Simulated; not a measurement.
The numbers below are computed, except where a source is named.
Coulomb parameter of the 6d shell of neutral meitnerium in the model configuration [Rn] 5f14 6d7.5 7s1.5, as a second difference U = [E(n + 0.5) + E(n - 0.5) - 2 E(n)] / (0.5)^2 with all orbitals relaxed. "Bare": the charge of the atom changes with n. "Screened": the 7s shell takes up the change at fixed total charge, which measures U(6d,6d) + U(7s,7s) - 2 U(6d,7s). Code: a radial shooting solver on a logarithmic mesh with Libxc functionals. Model: Dirac Kohn-Sham, PBE, spin-unpolarised, spherical densities, finite nucleus; open shells are shared between the two j in proportion to 2j + 1; Fermi nuclear charge, rms radius 6.02 fm (estimated from 0.836 A^(1/3) + 0.57 fm).

case                   configuration  E - E(n) (eV)
start          [Rn] 5f14 6d7.5 7s1.5          0.000
bare +0.5        [Rn] 5f14 6d8 7s1.5         -1.790
bare -0.5        [Rn] 5f14 6d7 7s1.5          3.871
screened +0.5      [Rn] 5f14 6d8 7s1          1.198
screened -0.5      [Rn] 5f14 6d7 7s2         -1.109

U(bare) = 8.323 eV, U(screened by 7s) = 0.355 eV. The step up makes a negative ion, whose loosely bound charge lowers the bare value.

Run times: 5 timed runs behind this needed 0.16 to 0.18 s of wall time each (median 0.17 s), on one thread (processor not recorded).
